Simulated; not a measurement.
System: sulfur atom, S, net charge 0, triplet state.

Property: singlet-triplet gap (E(singlet) - E(triplet); the singlet is one closed-shell determinant, which may describe it poorly; each state is the SCF solution reached for its spin; for the singlet the Hartree-Fock reference is unstable and T1 is 0.012), in kJ/mol. Conventions: valence correlation only, UHF/UKS for unpaired electrons, spin-orbit terms neglected. No relativistic terms. Basis-set limits of correlation are two-point, X^-3; Hartree-Fock from the larger set. The bracket is a focal-point correction in the basis named.

| level | program | singlet-triplet gap (kJ/mol) |
|---|---|---|
| HF/aug-cc-pVDZ | unnamed code | 218.7 |
| HF/aug-cc-pV(Q+d)Z | unnamed code | 221.5 |
| r2SCAN/def2-TZVPD | unnamed code | 197.0 |
| PBE0/def2-TZVPD | unnamed code | ___ |
| MP2/def2-TZVPPD | unnamed code | 175.3 |
| CCSD/aug-cc-pVDZ | unnamed code | ___ |
| CCSD/CBS(aug-cc-pV(T+d)Z,aug-cc-pV(Q+d)Z) | unnamed code | 135.2 |
| CCSD(T)/aug-cc-pV(Q+d)Z | unnamed code | 125.7 |
| RI-MP2/CBS(aug-cc-pV(T+d)Z,aug-cc-pV(Q+d)Z)+[CCSD(T)-MP2]/aug-cc-pV(D+d)Z | unnamed code | ___ |
| CCSD(T)/CBS(aug-cc-pV(T+d)Z,aug-cc-pV(Q+d)Z) | unnamed code | 123.8 |

Some entries are withheld; supply them.


- PBE0/def2-TZVPD, singlet-triplet gap (kJ/mol): 179.4
- CCSD/aug-cc-pVDZ, singlet-triplet gap (kJ/mol): 148.1
- RI-MP2/CBS(aug-cc-pV(T+d)Z,aug-cc-pV(Q+d)Z)+[CCSD(T)-MP2]/aug-cc-pV(D+d)Z, singlet-triplet gap (kJ/mol): 121.8

The program is a first-principles code.
